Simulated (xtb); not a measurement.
Harmonic IR lines of one isomer of CH8N2Si, unscaled. Method: GFN2-xTB (xtb).

wavenumber (cm⁻¹): 527 (w), 547 (m), 572 (m), 596 (m), 736 (m), 788 (w), 820 (m), 866 (s), 905 (m), 1067 (w), 1167 (w), 1366 (m), 1535 (w), 2156 (vs), 2199 (m), 2890 (m), 2964 (w), 3026 (w)

Task: Which structure gives these lines?
A. `CN[SiH2]N`
B. `NCN[SiH3]`
C. `NC[SiH2]N`
D. `NC(N)[SiH3]`

Result: A, `CN[SiH2]N`
